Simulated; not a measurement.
Reactions of CH$_{4}$ClFOSeTi (`C[O][Ti]([F])([Cl])[SeH]`).

Isolated molecules relaxed with PBE0-D4/def2-TZVP; ΔE leaves out vibrations. CBS: MP2 limit from def2 TZ/QZ plus the TZ coupled-cluster correction, frozen cores. This one scheme is used for every species. DFT in def2-TZVPP. Triplets are unrestricted, without spin–orbit coupling. Elements past krypton have def2 core potentials. For Se, Ti, W, Zr outer-core shells are correlated without core-valence functions, which leaves a few kJ/mol of doubt a bond. Scalar relativity is left out up to krypton. One conformer a species, not always the lowest.

```csv
reaction,ωB97M-V (kJ/mol),PBE-D4 (kJ/mol)
`C[O][Ti]([F])([Cl])[SeH]` → `C[Se][Ti]([OH])([F])[Cl]`,-30,-29
`C[O][Ti]([F])([Cl])[SeH]` + tert-butylamine → `C[O][Ti]([F])([Cl])[NH]C(C)(C)C` + H₂Se,12,20
`C[O][Ti]([F])([Cl])[SeH]` + H₂S → `C[O][Ti]([F])([SH])[Cl]` + H₂Se,6,7
`C[O][Ti]([F])([Cl])[SeH]` + H–F → `[F][Ti]([F])([Cl])[SeH]` + CH₃OH,-16,-15
`C[O][Ti]([F])([Cl])[SeH]` → `[CH2]` (triplet) + `[OH][Ti]([F])([Cl])[SeH]`,403,412
`C[O][Ti]([F])([Cl])[SeH]` + tert-butanol → `C[O][Ti]([F])([Cl])[O]C(C)(C)C` + H₂Se,-47,-40
`C[O][Ti]([F])([Cl])[SeH]` + `CC(C)(C)[NH][Zr]([F])([F])[F]` → `C[O][Ti]([F])([Cl])[NH]C(C)(C)C` + `[F][Zr]([F])([F])[SeH]`,-6,-2
`C[O][Ti]([F])([Cl])[SeH]` + `C=C1C=C1O` → `C=C1C=C1OC` + `[OH][Ti]([F])([Cl])[SeH]`,7,12
`C[O][Ti]([F])([Cl])[SeH]` + `OCS` → `OC[SeH]` + `C[O][Ti]([F])([SH])[Cl]`,-3,-7
`C[O][Ti]([F])([Cl])[SeH]` + `C[O][W](=[O])(=[O])[N](C)C` → `C[N](C)[Ti]([F])([Cl])[SeH]` + `C[O][W](=[O])(=[O])[O]C`,24,25
```

Task: Give the CCSD(T)/CBS values in the same order. (Estimate.)

Result: Computed: -32, 10, 10, 0, 403, -45, -7, 11, -1, 20 kJ/mol.

Largest T1 diagnostic: 0.024, for `C[O][Ti]([F])([SH])[Cl]`.

Wall-clock times of runs on species here (2 to 23 atoms): PBE-D4/def2-TZVPP single point (23 runs), 0.2 to 15 s each on 2 to 6 threads, plus one NVIDIA H100 GPU for 9 of the runs; PBE0-D4/def2-TZVP vibrational analysis (12 runs), 1.2 s to 5.1 min each on 2 to 4 threads, plus one NVIDIA H100 GPU for one of the runs. They ran on various AMD EPYC, Arm Neoverse and Intel Xeon processors (where recorded). Some hosts and some GPUs were shared, so the times are rough. The program was a development build.
